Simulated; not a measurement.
Results of a calculation; reference values are marked as such.
The protactinium ion Pa39+, configuration [Kr] 4d10 4f6.

Level of theory: scalar-relativistic Kohn-Sham, SCAN, spin-polarised, spherical densities, finite nucleus; open shells are filled with parallel spins first (spin-orbit coupling, left out, can overturn this in heavy ions); meta-GGA in the generalised Kohn-Sham scheme; Fermi nuclear charge, rms radius 5.6995 fm (a radial shooting solver on a logarithmic mesh with Libxc functionals).

Energy parts (eV):
total: -716380.34
kinetic: 841488.64
electron-nucleus: -1729564.84
Hartree: 182664.11
exchange-correlation: -10968.26

Orbitals (lengths in bohr, moments of r in powers of bohr; <r^-3> diverges for s and p1/2):
orbital  occ.  eigenvalue (eV)  <r^-3>       <r^4>
1s down     1        -114538.4       -   2.078e-07
1s up       1        -114538.3       -   2.078e-07
2s up       1        -22598.09       -  0.00002856
2s down     1        -22597.41       -  0.00002855
2p up       3        -19102.40   45390  0.00002572
2p down     3        -19101.81   45390  0.00002571
3s up       1        -6819.223       -   0.0009910
3s down     1        -6809.139       -   0.0009862
3p up       3        -5839.482   11060    0.001165
3p down     3        -5828.183   11110    0.001159
3d up       5        -4976.338    1238   0.0008941
3d down     5        -4966.951    1243   0.0008872
4s up       1        -2742.996       -     0.01726
4s down     1        -2726.484       -     0.01741
4p up       3        -2403.676    3249     0.02223
4p down     3        -2388.296    3219     0.02244
4d up       5        -2065.630   348.3     0.02480
4d down     5        -2049.744   344.4     0.02512
4f up       6        -1729.934   83.52     0.02099

The highest occupied level is 4f up at -1729.9 eV. The spin density at the nucleus is -131.1 e/bohr^3 (1s -0.1, 2s -38.4, 3s -314.2, 4s 221.5).

Empty levels of this run are not shown, since the potential may be unsettled where no density lies.

The run behind this took 0.18 s (wall time) on one thread (processor not recorded).
